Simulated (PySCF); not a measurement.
PySCF input for borazine (B3H6N3), SMILES B1NBNBN1, PBE/def2-TZVP. Coordinates come from a B3LYP-D3(BJ)/def2-SVP optimisation.

```python
import numpy as np
from pyscf import gto, scf, dft, lo
from pyscf.data import radii
from pyscf.prop.polarizability import rks as pol

mol = gto.M(
    atom='''
    B     1.44877283    0.00000000    0.00000000
    N     0.70462357    1.22044383    0.00000000
    B    -0.72438642    1.25467407    0.00000000
    N    -1.40924715    0.00000000    0.00000000
    B    -0.72438641   -1.25467408    0.00000000
    N     0.70462357   -1.22044383    0.00000000
    H     2.65593415   -0.00000000    0.00000000
    H     1.21110168    2.09768965    0.00000000
    H    -1.32796708    2.30010645    0.00000000
    H    -2.42220337    0.00000000    0.00000000
    H    -1.32796707   -2.30010645    0.00000000
    H     1.21110169   -2.09768965    0.00000000
    ''',
    basis='def2-TZVP',
    charge=0,
    spin=0,
    symmetry=True,
    max_memory=1600,
    verbose=4,
)
mf = dft.RKS(mol, xc='pbe').density_fit(auxbasis='def2-universal-jkfit')
mf.grids.level = 3
mf.conv_tol = 1e-10
mf.max_cycle = 100
mf.kernel()
mf.analyze()

dm = mf.make_rdm1()
dma, dmb = (dm[0], dm[1]) if dm.ndim == 3 else (dm / 2, dm / 2)
S, Zs, sl = mol.intor('int1e_ovlp'), mol.atom_charges(), mol.aoslice_by_atom()[:, 2:]
def atom_sum(d, blocks=sl):
    return np.array([d[p0:p1].sum() for p0, p1 in blocks])
pop = {'Mulliken': (atom_sum(np.diag(dma @ S)), atom_sum(np.diag(dmb @ S)))}
for name, c in (('lowdin', lo.orth_ao(mol, 'lowdin', pre_orth_ao=None)), ('meta_lowdin', lo.orth_ao(mol, 'meta_lowdin'))):
    c = S @ c
    pop[name] = (atom_sum(np.diag(c.T @ dma @ c)), atom_sum(np.diag(c.T @ dmb @ c)))
orbo = mf.mo_coeff[:, mf.mo_occ > 0]
c = S @ lo.vec_lowdin(lo.iao.iao(mol, orbo), S)
ref = lo.iao.reference_mol(mol).aoslice_by_atom()[:, 2:]
pop['IAO'] = (atom_sum(np.diag(c.T @ dma @ c), ref), atom_sum(np.diag(c.T @ dmb @ c), ref))
for name, (a, b) in pop.items():
    print(name, 'charges', (Zs - a - b).round(4), 'spin', (a - b).round(4))
PS, RS = (dma + dmb) @ S, (dma - dmb) @ S
mayer = np.array([[(PS[a:b, c:d] * PS[c:d, a:b].T + RS[a:b, c:d] * RS[c:d, a:b].T).sum() for c, d in sl] for a, b in sl])
c = S @ lo.orth_ao(mol, 'lowdin', pre_orth_ao=None)
wa, wb = c.T @ dma @ c, c.T @ dmb @ c
wiberg = np.array([[2 * (wa[a:b, e:f]**2 + wb[a:b, e:f]**2).sum() for e, f in sl] for a, b in sl])
for i in range(mol.natm):
    for j in range(i):
        if max(mayer[i, j], wiberg[i, j]) > 0.1:
            print(f'bond order {mol.atom_symbol(j)}{j + 1}-{mol.atom_symbol(i)}{i + 1}: Mayer {mayer[i, j]:.3f}, Wiberg (Lowdin) {wiberg[i, j]:.3f}')
# multipoles about the centre of nuclear charge
Zn = np.array([gto.charge(mol.atom_pure_symbol(i)) for i in range(mol.natm)])
O = Zn @ mol.atom_coords() / Zn.sum()
R = mol.atom_coords() - O
with mol.with_common_orig(O):
    r, rr = mol.intor('int1e_r'), mol.intor('int1e_rr').reshape(3, 3, mol.nao, mol.nao)
dip = (Zs @ R - np.einsum('xij,ij->x', r, dma + dmb)) * 2.541746473
q2 = np.einsum('a,ax,ay->xy', Zs, R, R) - np.einsum('xyij,ij->xy', rr, dma + dmb)
quad = (1.5 * q2 - 0.5 * np.trace(q2) * np.eye(3)) * 1.3450342
print('dipole / D', dip.round(4), 'traceless quadrupole (Buckingham) / D A', quad.round(4))
# charges fitted to the electrostatic potential on shells of 1.4 to 2.0 van der Waals radii
rv = radii.VDW[Zn]
leb = dft.LebedevGrid.MakeAngularGrid(50)[:, :3]
pts = np.vstack([p for s in (1.4, 1.6, 1.8, 2.0) for i in range(mol.natm) for p in [mol.atom_coord(i) + s * rv[i] * leb]
                 for p in [p[(np.linalg.norm(p[:, None] - mol.atom_coords(), axis=2) >= s * rv - 1e-6).all(1)]]])
A = 1 / np.linalg.norm(pts[:, None] - mol.atom_coords(), axis=2)
V = A @ Zs - np.hstack([np.einsum('gij,ij->g', mol.intor('int1e_grids', grids=p), dma + dmb) for p in np.array_split(pts, 40)])
n = mol.natm
esp = np.linalg.solve(np.block([[A.T @ A, np.ones((n, 1))], [np.ones((1, n)), np.zeros((1, 1))]]), np.r_[A.T @ V, mol.charge])[:n]
print('ESP charges', esp.round(4))
p = pol.Polarizability(mf)
p.max_cycle_cphf = 60
try:
    alpha = p.polarizability()
except RuntimeError as err:
    print('polarisability failed:', err)
```

Program output:

```
PySCF version 2.14.0

[INPUT] verbose = 4
[INPUT] num. atoms = 12
[INPUT] num. electrons = 42
[INPUT] charge = 0
[INPUT] spin (= nelec alpha-beta = 2S) = 0
[INPUT] symmetry True subgroup None
[INPUT] Mole.unit = angstrom
[INPUT] Symbol           X                Y                Z      unit          X                Y                Z       unit  Magmom
[INPUT]  1 B      1.448772830000   0.000000000000   0.000000000000 AA    2.737783865411   0.000000000000   0.000000000000 Bohr   0.0
[INPUT]  2 N      0.704623570000   1.220443830000   0.000000000000 AA    1.331545568213   2.306304589115   0.000000000000 Bohr   0.0
[INPUT]  3 B     -0.724386420000   1.254674070000   0.000000000000 AA   -1.368891942154   2.370990367893   0.000000000000 Bohr   0.0
[INPUT]  4 N     -1.409247150000   0.000000000000   0.000000000000 AA   -2.663091155324   0.000000000000   0.000000000000 Bohr   0.0
[INPUT]  5 B     -0.724386410000  -1.254674080000   0.000000000000 AA   -1.368891923257  -2.370990386791   0.000000000000 Bohr   0.0
[INPUT]  6 N      0.704623570000  -1.220443830000   0.000000000000 AA    1.331545568213  -2.306304589115   0.000000000000 Bohr   0.0
[INPUT]  7 H      2.655934150000   0.000000000000   0.000000000000 AA    5.018988148380   0.000000000000   0.000000000000 Bohr   0.0
[INPUT]  8 H      1.211101680000   2.097689650000   0.000000000000 AA    2.288650484201   3.964058932835   0.000000000000 Bohr   0.0
[INPUT]  9 H     -1.327967080000   2.300106450000   0.000000000000 AA   -2.509494083638   4.346571247846   0.000000000000 Bohr   0.0
[INPUT] 10 H     -2.422203370000   0.000000000000   0.000000000000 AA   -4.577300987299   0.000000000000   0.000000000000 Bohr   0.0
[INPUT] 11 H     -1.327967070000  -2.300106450000   0.000000000000 AA   -2.509494064741  -4.346571247846   0.000000000000 Bohr   0.0
[INPUT] 12 H      1.211101690000  -2.097689650000   0.000000000000 AA    2.288650503098  -3.964058932835   0.000000000000 Bohr   0.0

nuclear repulsion = 197.68343162062
point group symmetry = D3h, use subgroup C2v
symmetry origin: [-3.14954354e-09 -2.24967396e-09  0.00000000e+00]
symmetry axis x: [-8.21713498e-10  1.00000000e+00  0.00000000e+00]
symmetry axis y: [0. 0. 1.]
symmetry axis z: [ 1.00000000e+00  8.21713498e-10 -0.00000000e+00]
num. orbitals of irrep A1 = 88
num. orbitals of irrep A2 = 28
num. orbitals of irrep B1 = 68
num. orbitals of irrep B2 = 38
number of shells = 90
number of NR pGTOs = 324
number of NR cGTOs = 222
basis = def2-TZVP
ecp = {}


[settings echo left out]
init E= -242.870829721998
HOMO (A2) = -0.340926177715784  LUMO (A2) = -0.0939006424251076  gap/eV = 6.72191
cycle= 1 E= -242.312733351977  delta_E= 0.558  |g|= 0.682  |ddm|= 2.62
HOMO (B2) = -0.140543787128045  LUMO (A1) = 0.0322943461440239  gap/eV = 4.70317
cycle= 2 E= -242.037755667091  delta_E= 0.275  |g|= 1.29  |ddm|= 1.33
HOMO (A2) = -0.256032073866998  LUMO (A2) = -0.0191440222587533  gap/eV = 6.44605
cycle= 3 E= -242.41945812948  delta_E= -0.382  |g|= 0.102  |ddm|= 0.931
HOMO (A2) = -0.256071275869531  LUMO (A2) = -0.0275776128321855  gap/eV = 6.21763
cycle= 4 E= -242.42193188012  delta_E= -0.00247  |g|= 0.0399  |ddm|= 0.101
HOMO (A2) = -0.253238866613235  LUMO (A2) = -0.0239392888896932  gap/eV = 6.23956
cycle= 5 E= -242.422336475922  delta_E= -0.000405  |g|= 0.00766  |ddm|= 0.0371
HOMO (A2) = -0.253384431610864  LUMO (A2) = -0.0239395077562012  gap/eV = 6.24351
cycle= 6 E= -242.422351079978  delta_E= -1.46e-05  |g|= 0.000659  |ddm|= 0.00577
HOMO (A2) = -0.253491355121508  LUMO (A2) = -0.0240251391385014  gap/eV = 6.24409
cycle= 7 E= -242.422351194692  delta_E= -1.15e-07  |g|= 0.000103  |ddm|= 0.000695
HOMO (B2) = -0.253487862250587  LUMO (A2) = -0.0240217635053925  gap/eV = 6.24409
cycle= 8 E= -242.422351198068  delta_E= -3.38e-09  |g|= 1.63e-05  |ddm|= 0.000135
HOMO (A2) = -0.253486720750663  LUMO (A2) = -0.0240218021668489  gap/eV = 6.24406
cycle= 9 E= -242.422351198079  delta_E= -1.14e-11  |g|= 1.7e-05  |ddm|= 1.98e-05
HOMO (A2) = -0.253487528834633  LUMO (A2) = -0.024021728886825  gap/eV = 6.24408
cycle= 10 E= -242.422351198142  delta_E= -6.26e-11  |g|= 9.4e-07  |ddm|= 9.05e-06
HOMO (A2) = -0.253487318947328  LUMO (A2) = -0.0240216955580185  gap/eV = 6.24408
Extra cycle  E= -242.422351198143  delta_E= -9.66e-13  |g|= 1.96e-06  |ddm|= 1.61e-06
converged SCF energy = -242.422351198143
**** SCF Summaries ****
Total Energy =                        -242.422351198142508
Nuclear Repulsion Energy =             197.683431620620070
One-electron Energy =                 -718.839072373092108
Two-electron Energy =                  278.733289554329531
Two-electron Coulomb Energy =          313.739089932161050
DFT Exchange-Correlation Energy =      -35.005800377831520
HOMO-LUMO gap [eV] =                     6.244077656366437
Wave-function symmetry = A1
occupancy for each irrep:     A1   A2   B1   B2
                              11    1    7    2
**** MO energy ****
MO #1 (A1 #1), energy= -13.9742476369968 occ= 2
[...]
pop of  2 B 2pz           0.51294
pop of  2 B 3px           0.00808
pop of  2 B 3py           0.00629
pop of  2 B 3pz           0.00091
pop of  2 B 4px           0.00158
pop of  2 B 4py           0.00100
pop of  2 B 4pz           0.00037
pop of  2 B 3dxy          0.00100
pop of  2 B 3dyz          0.00176
pop of  2 B 3dz^2         0.00128
pop of  2 B 3dxz          0.00315
pop of  2 B 3dx2-y2       0.00166
pop of  2 B 4dxy          0.00063
pop of  2 B 4dyz          0.00002
pop of  2 B 4dz^2         0.00012
pop of  2 B 4dxz          0.00006
pop of  2 B 4dx2-y2       0.00034
pop of  2 B 4f-3          0.00014
pop of  2 B 4f-2          0.00002
pop of  2 B 4f-1          0.00051
pop of  2 B 4f+0          0.00024
pop of  2 B 4f+1          0.00039
pop of  2 B 4f+2          0.00002
pop of  2 B 4f+3          0.00029
pop of  3 N 1s            1.99989
pop of  3 N 2s            1.21892
pop of  3 N 3s            0.00149
pop of  3 N 4s            0.00089
pop of  3 N 5s            0.00002
pop of  3 N 2px           1.25880
pop of  3 N 2py           1.34264
pop of  3 N 2pz           1.47328
pop of  3 N 3px           0.00170
pop of  3 N 3py           0.00116
pop of  3 N 3pz           0.00546
pop of  3 N 4px           0.00063
pop of  3 N 4py           0.00022
pop of  3 N 4pz           0.00007
pop of  3 N 3dxy          0.00041
pop of  3 N 3dyz          0.00000
pop of  3 N 3dz^2         0.00246
pop of  3 N 3dxz          0.00016
pop of  3 N 3dx2-y2       0.00061
pop of  3 N 4dxy          0.00012
pop of  3 N 4dyz          0.00008
pop of  3 N 4dz^2         0.00030
pop of  3 N 4dxz          0.00005
pop of  3 N 4dx2-y2       0.00025
pop of  3 N 4f-3          0.00001
pop of  3 N 4f-2          0.00000
pop of  3 N 4f-1          0.00035
pop of  3 N 4f+0          0.00029
pop of  3 N 4f+1          0.00041
pop of  3 N 4f+2          0.00001
pop of  3 N 4f+3          0.00098
pop of  4 B 1s            1.99958
pop of  4 B 2s            0.79506
pop of  4 B 3s            0.00329
pop of  4 B 4s            0.00028
pop of  4 B 5s            0.00048
pop of  4 B 2px           0.74416
pop of  4 B 2py           0.84847
pop of  4 B 2pz           0.51294
pop of  4 B 3px           0.00808
pop of  4 B 3py           0.00629
pop of  4 B 3pz           0.00091
pop of  4 B 4px           0.00158
pop of  4 B 4py           0.00100
pop of  4 B 4pz           0.00037
pop of  4 B 3dxy          0.00100
pop of  4 B 3dyz          0.00176
pop of  4 B 3dz^2         0.00128
pop of  4 B 3dxz          0.00315
pop of  4 B 3dx2-y2       0.00166
pop of  4 B 4dxy          0.00063
pop of  4 B 4dyz          0.00002
pop of  4 B 4dz^2         0.00012
pop of  4 B 4dxz          0.00006
pop of  4 B 4dx2-y2       0.00034
pop of  4 B 4f-3          0.00014
pop of  4 B 4f-2          0.00002
pop of  4 B 4f-1          0.00051
pop of  4 B 4f+0          0.00024
pop of  4 B 4f+1          0.00039
pop of  4 B 4f+2          0.00002
pop of  4 B 4f+3          0.00029
pop of  5 N 1s            1.99989
pop of  5 N 2s            1.21892
pop of  5 N 3s            0.00149
pop of  5 N 4s            0.00089
pop of  5 N 5s            0.00002
pop of  5 N 2px           1.32168
pop of  5 N 2py           1.27976
pop of  5 N 2pz           1.47328
pop of  5 N 3px           0.00129
pop of  5 N 3py           0.00157
pop of  5 N 3pz           0.00546
pop of  5 N 4px           0.00032
pop of  5 N 4py           0.00053
pop of  5 N 4pz           0.00007
pop of  5 N 3dxy          0.00056
pop of  5 N 3dyz          0.00012
pop of  5 N 3dz^2         0.00246
pop of  5 N 3dxz          0.00004
pop of  5 N 3dx2-y2       0.00046
pop of  5 N 4dxy          0.00022
pop of  5 N 4dyz          0.00006
pop of  5 N 4dz^2         0.00030
pop of  5 N 4dxz          0.00007
pop of  5 N 4dx2-y2       0.00015
pop of  5 N 4f-3          0.00001
pop of  5 N 4f-2          0.00001
pop of  5 N 4f-1          0.00039
pop of  5 N 4f+0          0.00029
pop of  5 N 4f+1          0.00036
pop of  5 N 4f+2          0.00000
pop of  5 N 4f+3          0.00098
pop of  6 H 1s            0.99756
pop of  6 H 2s            0.00274
pop of  6 H 3s            0.00098
pop of  6 H 2px           0.00090
pop of  6 H 2py           0.00008
pop of  6 H 2pz           0.00001
pop of  7 H 1s            0.74066
pop of  7 H 2s            0.00533
pop of  7 H 3s            0.00424
pop of  7 H 2px           0.00020
pop of  7 H 2py           0.00044
pop of  7 H 2pz           0.00110
pop of  8 H 1s            0.99756
pop of  8 H 2s            0.00274
pop of  8 H 3s            0.00098
pop of  8 H 2px           0.00028
pop of  8 H 2py           0.00069
pop of  8 H 2pz           0.00001
pop of  9 H 1s            0.74066
pop of  9 H 2s            0.00533
pop of  9 H 3s            0.00424
pop of  9 H 2px           0.00056
pop of  9 H 2py           0.00008
pop of  9 H 2pz           0.00110
pop of  10 H 1s           0.99756
pop of  10 H 2s           0.00274
pop of  10 H 3s           0.00098
pop of  10 H 2px          0.00028
pop of  10 H 2py          0.00069
pop of  10 H 2pz          0.00001
pop of  11 H 1s           0.74066
pop of  11 H 2s           0.00533
pop of  11 H 3s           0.00424
pop of  11 H 2px          0.00020
pop of  11 H 2py          0.00044
pop of  11 H 2pz          0.00110
 [note: PySCF takes these on meta-Lowdin orbitals]
 ** Mulliken atomic charges  **
charge of    0B =      0.06587
charge of    1N =     -0.31164
charge of    2B =      0.06587
charge of    3N =     -0.31165
charge of    4B =      0.06587
charge of    5N =     -0.31164
charge of    6H =     -0.00226
charge of    7H =      0.24803
charge of    8H =     -0.00226
charge of    9H =      0.24803
charge of   10H =     -0.00226
charge of   11H =      0.24803
Dipole moment(X, Y, Z, Debye): -0.00001,  0.00000, -0.00000
Mulliken charges [ 0.0512 -0.2704  0.0513 -0.2704  0.0513 -0.2704  0.0046  0.2145  0.0047
  0.2144  0.0047  0.2145] spin [0. 0. 0. 0. 0. 0. 0. 0. 0. 0. 0. 0.]
lowdin charges [-0.5598  0.2751 -0.5598  0.275  -0.5598  0.2751  0.0645  0.2203  0.0645
  0.2203  0.0645  0.2203] spin [0. 0. 0. 0. 0. 0. 0. 0. 0. 0. 0. 0.]
meta_lowdin charges [ 0.0659 -0.3116  0.0659 -0.3116  0.0659 -0.3116 -0.0023  0.248  -0.0023
  0.248  -0.0023  0.248 ] spin [0. 0. 0. 0. 0. 0. 0. 0. 0. 0. 0. 0.]
IAO charges [ 0.1471 -0.4281  0.1471 -0.4281  0.1471 -0.4281 -0.0017  0.2827 -0.0017
  0.2827 -0.0017  0.2827] spin [0. 0. 0. 0. 0. 0. 0. 0. 0. 0. 0. 0.]
bond order B1-N2: Mayer 1.235, Wiberg (Lowdin) 1.531
bond order B1-B3: Mayer 0.051, Wiberg (Lowdin) 0.334
bond order N2-B3: Mayer 1.235, Wiberg (Lowdin) 1.531
bond order N2-N4: Mayer -0.010, Wiberg (Lowdin) 0.109
bond order B3-N4: Mayer 1.235, Wiberg (Lowdin) 1.531
bond order B1-B5: Mayer 0.051, Wiberg (Lowdin) 0.334
bond order B3-B5: Mayer 0.051, Wiberg (Lowdin) 0.334
bond order N4-B5: Mayer 1.235, Wiberg (Lowdin) 1.531
bond order B1-N6: Mayer 1.235, Wiberg (Lowdin) 1.531
bond order N2-N6: Mayer -0.010, Wiberg (Lowdin) 0.109
bond order N4-N6: Mayer -0.010, Wiberg (Lowdin) 0.109
bond order B5-N6: Mayer 1.235, Wiberg (Lowdin) 1.531
bond order B1-H7: Mayer 0.965, Wiberg (Lowdin) 0.876
bond order B1-H8: Mayer 0.009, Wiberg (Lowdin) 0.119
bond order N2-H8: Mayer 0.923, Wiberg (Lowdin) 0.798
bond order B3-H8: Mayer 0.009, Wiberg (Lowdin) 0.119
bond order B3-H9: Mayer 0.965, Wiberg (Lowdin) 0.876
bond order B3-H10: Mayer 0.009, Wiberg (Lowdin) 0.119
bond order N4-H10: Mayer 0.923, Wiberg (Lowdin) 0.798
bond order B5-H10: Mayer 0.009, Wiberg (Lowdin) 0.119
bond order B5-H11: Mayer 0.965, Wiberg (Lowdin) 0.876
bond order B1-H12: Mayer 0.009, Wiberg (Lowdin) 0.119
bond order B5-H12: Mayer 0.009, Wiberg (Lowdin) 0.119
bond order N6-H12: Mayer 0.923, Wiberg (Lowdin) 0.798
dipole / D [-0.  0. -0.] traceless quadrupole (Buckingham) / D A [[ 2.0193 -0.      0.    ]
 [-0.      2.0192 -0.    ]
 [ 0.     -0.     -4.0385]]
ESP charges [ 0.3621 -0.5334  0.3496 -0.5259  0.3496 -0.5334 -0.129   0.3029 -0.1233
  0.3012 -0.1233  0.3029]
Isotropic polarizability 62.5335689704
Polarizability anisotropy 29.9661501359
```

Self-consistency was reached.
